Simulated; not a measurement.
# Abstraction of H: C2H2Cl2Si + C2HF2 → C2HCl2Si + C2H2F2

Species: C2H2Cl2Si `C#C[SiH](Cl)Cl`, singlet; C2HF2 `[CH]=C(F)F`, doublet; C2HCl2Si `C#C[Si](Cl)Cl`, doublet; C2H2F2 (vinylidene fluoride) `C=C(F)F`, singlet. A radical takes H: the energy is the difference in strength between the Si–H bond broken and the C–H bond made.

Shapes, held fixed at every level: PBE0-D4/def2-TZVP. Programs: an electronic-structure code. The zero-point and thermal change to 298 K, harmonic and unscaled (PBE0-D4/def2-TZVP), is +10.8 kJ/mol.

```tsv
level	kind	ΔH(298 K) (kJ/mol)	core time (sum over the molecules)
HF/def2-TZVPP	Hartree–Fock	-70.7	–
SPW92/def2-TZVPP	LDA	-135.5	16 s
r2SCAN-D4/def2-TZVPP	meta-GGA	-108.1	63 s
PBE0-D4/def2-TZVPP	global hybrid	-114.0	42 s
wB97M-V/def2-TZVPP	range-separated hybrid	-103.5	2.1 min
wB97X-V/def2-TZVPP	range-separated hybrid	-103.2	94 s
B2PLYP/def2-TZVPP	double hybrid	-108.4	62 s
```

B2PLYP/def2-TZVPP gives ΔH(298 K) = -108.4 kJ/mol; the levels span -135.5 to -70.7. The median of the levels is -108.1. No measured value is set beside it here. Spin contamination: C2HF2 (⟨S²⟩ up to 0.90). Open shells run unrestricted unless RO is named. Core time is wall time times threads, on shared x86 and Arm servers, and rough.

Cost: 32 timed runs behind this (inputs of 5 to 7 atoms) needed 1.1 s to 4.8 min of wall time each (median 8 s), on 2 to 4 threads of Arm Neoverse V2 (where recorded). Some hosts were shared with other jobs. The program was a development build.
